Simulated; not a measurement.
All-electron atom: Mo II in [Ar] 3d10 4s1 4p6 4d6 (not the ground configuration). Method: scalar-relativistic Kohn-Sham, PBE, spin-polarised, spherical densities, finite nucleus; open shells are filled with parallel spins first (spin-orbit coupling, left out, can overturn this in heavy ions); Fermi nuclear charge, rms radius 4.4091 fm; computed with a radial shooting solver on a logarithmic mesh with Libxc functionals.

Normalised radial functions P(r) = r R(r), r in bohr:

r	4d down
0.001841	0.0000
0.002836	0.0000
0.004369	0.0000
0.00673	0.0001
0.01037	0.0005
0.01584	0.0016
0.0244	0.0051
0.03758	0.0154
0.05789	0.0428
0.08917	0.1051
0.1374	0.2145
0.2116	0.3324
0.3259	0.3241
0.502	0.0443
0.7732	-0.4249
1.181	-0.7366
1.82	-0.6824
2.803	-0.4201
4.318	-0.1696
6.651	-0.0359
10.24	-0.0027

4d down: eigenvalue -9.331 eV, 1 radial node at r = 0.525 bohr, <r> = 1.90 bohr, 90 % of the charge inside 3.12 bohr.

Run time: the run behind this took 0.22 s of wall time on one thread (processor not recorded).
